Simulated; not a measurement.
PBE against CCSD(T) for [SnCl]+. Each level is taken at its own relaxed geometries (where no basis is named, def2-TZVP with def2 ECPs; correlated levels with the program's default frozen cores; DFT functionals carry a dispersion term only where D3 is named).

The structure compared is the lowest at CCSD(T) among those that both levels reach and that pass the checks made (modes over 15 cm⁻¹, clear bonding, no singlet with degenerate open orbitals and, where defined, T1 under 0.022 for singlets or 0.03 for open shells and <S²> within 0.1 of the pure value). Its geometry at CCSD(T):

```xyz
2

Sn    -0.6589    -0.6571    -0.6421
Cl     0.6589     0.6571     0.6421
```
Charge +1, spin multiplicity 1.

```tsv
quantity	HF/STO-3G	PBE	r2SCAN	B3LYP (VWN5)	PBE0	CCSD(T)	PBE − CCSD(T)
triplet above singlet (kcal/mol)	-	90.6	-	-	88.1	88.5	+2.1
mean Cl–Sn bond of the singlet (Å)	2.247	2.284	2.263	2.281	2.260	2.261	+0.023
highest mode of the singlet (cm⁻¹)	464	408	426	414	429	433	-25
```

A dash: that level gave no like point that passes the checks.

Energy differences are electronic, without zero-point terms. Open shells are unrestricted. Singlets are unrestricted at PBE, PBE0, CCSD(T), HF/STO-3G, r2SCAN, B3LYP (VWN5). CCSD(T) started from a stationary point reached with PBE0/def2-TZVP with def2 ECPs. The multiplicity alone is fixed; the levels may sit in different spatial states. 

CCSD(T) is a level with limits of its own, so these are differences from it and not errors. Differences are taken before rounding.
Like structures have the same bonds, angles within 12° and torsions within 30°; open shells and d-metal species must also agree within 0.045 Å and 12 % in the top mode, and such a diatomic may not be both longer by over 0.015 Å and stiffer by over 3 % at one level, to screen out the grossest mismatches of electronic state.
Spin–orbit coupling is left out, which matters for heavy atoms.
HF/STO-3G: All electrons are treated without relativity.
CCSD(T): Frozen orbitals beyond the core potentials: 9.
Bonds are judged by distance (1.2 times the sum of covalent radii, 1.32 for bridging hydrogen, 1.5 where pieces are held stiffly; atoms across a flat four-ring of two O, N, S or halogen bridges, and doubly bridged s-block atoms, are not joined).
